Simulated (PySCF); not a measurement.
One of the candidates below gave these computed data.

All candidates are C5H6F4Si.

* Dipole: 0.84 D [PBE0/pcSseg-1]
* 1H NMR: chemical shifts (computed TMS as zero) by class: 5.33 (1 H), 5.05 (1 H), 5.05 (1 H), 3.16 (1 H), 3.10 (1 H), 3.04 (1 H) ppm [GIAO PBE0/pcSseg-1]
* 13C NMR: chemical shifts (computed TMS as zero) by class: 164.3 (1 C), 139.6 (1 C), 90.4 (1 C), 38.6 (1 C), 23.3 (1 C) ppm [GIAO PBE0/pcSseg-1]
* NMR, other nuclei: isotropic shieldings of nuclei other than C and H, by class: 281 (1 F), 299 (1 F), 365 (1 F), 409 (1 F), 374 (1 Si) ppm [GIAO PBE0/pcSseg-1]
* Rotational structure: rotational constants A, B, C: 2.428, 0.551, 0.531 GHz [GFN2-xTB]

Electronic properties: PySCF, gas phase, density fitting. Levels stand in brackets. The structure is a single GFN2-xTB conformer in the gas phase; no vibrational or solvent corrections. NMR values are class means; diastereotopic atoms form classes of their own.

Problem. Which candidate is it?
A. `FC(F)=C(F)[C@@H]1C[C@@H](F)[SiH2]1`
B. `F[C@@H](C#C[SiH3])CC(F)(F)F`
C. `F[C@@H]1C=C(C(F)(F)F)C[SiH2]1`
D. `F[C@@H]1C=CC[Si@@H]1C(F)(F)F`
E. `FC[C@@H]1[SiH2][C@@H]1C(F)=C(F)F`

Solution. A. It is `FC(F)=C(F)[C@@H]1C[C@@H](F)[SiH2]1`. Numbering: `[F:1][C:2]([F:3])=[C:4]([F:5])[C@@H:6]1[CH2:7][C@@H:8]([F:9])[SiH2:10]1`. Its formula, C5H6F4Si, gives 2 degrees of unsaturation: 1 ring and 1 π bond in the structure found. 5 carbons fall into 5 classes; from least to most shielded: =CF2 carbon [C2] (164.3 ppm), vinylic C–F carbon [C4] (139.6 ppm), sp3 C–F carbon [C8] (90.4 ppm), four-membered-ring carbon [C7] (38.6 ppm), ring sp3 carbon bound to silicon [C6] (23.3 ppm). Hydrogen classes from least to most shielded: 1 H on an sp3 C–F carbon, C8 (5.33 ppm), 1 H on an SiH2 silicon, Si10 (5.05 ppm), 1 H on an SiH2 silicon, Si10 (5.05 ppm), 1 H on an sp3 carbon bound to silicon, C6 (3.16 ppm), 1 H on a four-membered-ring carbon, C7 (3.10 ppm), 1 H on a four-membered-ring carbon, C7 (3.04 ppm). The other shieldings belong to: 281 ppm, vinyl fluorine [F3]; 299 ppm, vinyl fluorine [F1]; 365 ppm, vinyl fluorine [F5]; 409 ppm, alkyl fluorine [F9]; 374 ppm, SiH2 silicon [Si10]. The optimised geometry has point group C1 and is an asymmetric top.

The others, at the same levels:
- `F[C@@H]1C=CC[Si@@H]1C(F)(F)F` fails: its computed 13C shifts are 142.4 (1 C), 142.3 (1 C), 138.4 (1 C), 92.2 (1 C), 17.9 (1 C) ppm, 1H shifts are 6.56 (1 H), 6.35 (1 H), 5.85 (1 H), 4.65 (1 H), 2.18 (1 H), 1.80 (1 H) ppm and rotational constant A is 1.743 GHz (against 2.428 GHz).
- `F[C@@H]1C=C(C(F)(F)F)C[SiH2]1` fails: its computed 13C shifts are 145.5 (1 C), 142.2 (1 C), 132.3 (1 C), 94.5 (1 C), 13.7 (1 C) ppm, 1H shifts are 7.04 (1 H), 6.04 (1 H), 4.60 (1 H), 4.56 (1 H), 2.09 (1 H), 1.85 (1 H) ppm and rotational constant A is 2.059 GHz (against 2.428 GHz).
- `FC[C@@H]1[SiH2][C@@H]1C(F)=C(F)F` fails: its computed 13C shifts are 167.8 (1 C), 138.9 (1 C), 85.9 (1 C), 19.6 (1 C), 11.1 (1 C) ppm, 1H shifts are 5.35 (1 H), 4.91 (1 H), 3.15 (1 H), 3.11 (1 H), 2.12 (1 H), 1.88 (1 H) ppm and rotational constant A is 1.737 GHz (against 2.428 GHz).
- `F[C@@H](C#C[SiH3])CC(F)(F)F` fails: its computed 13C shifts are 133.1 (1 C), 111.3 (1 C), 95.2 (1 C), 80.7 (1 C), 45.5 (1 C) ppm, 1H shifts are 5.64 (1 H), 4.29 (3 H), 2.77 (1 H), 2.76 (1 H) ppm and rotational constant A is 1.552 GHz (against 2.428 GHz).

Each candidate is one conformer, not necessarily the lowest. The conformers computed, where there is a choice (atom-mapped SMILES and torsion angles):
- `[F:1][C:2]([F:3])=[C:4]([F:5])[C@@H:6]1[CH2:7][C@@H:8]([F:9])[SiH2:10]1`: C2–C4–C6–C7 -130°
- `[F:1][CH2:2][C@@H:3]1[SiH2:4][C@@H:5]1[C:6]([F:7])=[C:8]([F:9])[F:10]`: F1–C2–C3–Si4 -97°, Si4–C5–C6–F7 -28°
- `[F:1][C@@H:2]([C:3]#[C:4][SiH3:5])[CH2:6][C:7]([F:8])([F:9])[F:10]`: F1–C2–C6–C7 167°, C2–C6–C7–F8 66°

The conformers of `F[C@@H]1C=CC[Si@@H]1C(F)(F)F` and `F[C@@H]1C=C(C(F)(F)F)C[SiH2]1` aren't listed.

Timing: 5 timed runs behind this (PBE0/pcSseg-1 NMR shielding; inputs of 16 atoms) needed 69 to 84 s of wall time each (median 71 s), on one thread of Arm Neoverse N1. The hosts were shared with other jobs, which can slow a run.
